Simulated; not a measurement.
The numbers below are computed, except where a source is named.
Th I, 90 electrons, occupied as [Rn] 5f1 6d2 7s1 (not the ground configuration). Code: a radial shooting solver on a logarithmic mesh with Libxc functionals. Model: scalar-relativistic Kohn-Sham, SCAN, spin-polarised, spherical densities, finite nucleus; open shells are filled with parallel spins first (spin-orbit coupling, left out, can overturn this in heavy ions); meta-GGA in the generalised Kohn-Sham scheme; Fermi nuclear charge, rms radius 5.7848 fm.

Normalised radial functions P(r) = r R(r), r in bohr:

r	6s up	6d up
0.001246	0.0694	0.0000
0.001715	0.0837	0.0000
0.002362	0.0988	0.0001
0.003227	0.1124	0.0001
0.004444	0.1222	0.0003
0.00612	0.1228	0.0006
0.008428	0.1071	0.0015
0.01161	0.0677	0.0033
0.01598	0.0003	0.0072
0.02201	-0.0876	0.0150
0.03031	-0.1664	0.0295
0.04174	-0.1806	0.0529
0.05749	-0.0763	0.0834
0.07917	0.1261	0.1075
0.1082	0.2622	0.0970
0.1489	0.1287	0.0244
0.2051	-0.2304	-0.0923
0.2825	-0.3466	-0.1546
0.389	0.0809	-0.0612
0.5357	0.5313	0.1422
0.7377	0.2401	0.2474
1.016	-0.5627	0.1012
1.399	-0.9742	-0.2095
1.927	-0.7124	-0.4862
2.632	-0.2981	-0.5826
3.625	-0.0710	-0.5006
4.992	-0.0084	-0.3302
6.874	-0.0004	-0.1590
9.467	0.0000	-0.0522
13.04	0.0000	-0.0107

6s up: eigenvalue -42.719 eV, 5 radial nodes at r = 0.0160, 0.0655, 0.168, 0.372, 0.817 bohr, <r> = 1.55 bohr, 90 % of the charge inside 2.21 bohr. 6d up: eigenvalue -2.408 eV, 3 radial nodes at r = 0.160, 0.431, 1.14 bohr, <r> = 3.45 bohr, 90 % of the charge inside 5.41 bohr.

Cost: the run behind this took 0.44 s (wall time) on one thread (processor not recorded).
